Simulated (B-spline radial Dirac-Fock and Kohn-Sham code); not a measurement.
# Kohn-Sham estimates against Dirac-Fock for the levels of Ac⁷⁵⁺

System: actinium as Ac⁷⁵⁺, configuration [Ne] 3s2 3p2.

The density-functional columns are spherical, spin-unpolarised Dirac-Kohn-Sham results without Breit or QED terms: −ε is minus the orbital energy of the initial state and ΔSCF the difference of two total energies. The reference in the last column comes from relaxed Dirac-Fock hole states (ΔSCF) with Breit and QED corrections and a finite nucleus. All numbers are from a radial finite-basis atomic code, in eV; a selection of levels is shown. For the 1s level of heavy atoms much of the gap between ΔSCF and the reference is the Breit and QED part, -647.5 eV here; for other levels the error of the functional can be larger.

```
     level    LDA −ε  LDA ΔSCF  Dirac-Fock
    K (1s)  113713.5  114510.9    113864.0
   L1 (2s)   26384.5   26581.1     26593.7
L2 (2p1/2)   25775.6   26019.3     25903.8
L3 (2p3/2)   22448.5   22651.4     22608.1
   M1 (3s)   10668.6   10748.5     10723.1
 M2,3 (3p)    9843.1    9923.7      9904.6
```

Values without a named source are computed, but for edge energies of neutral atoms, which are taken from tables.
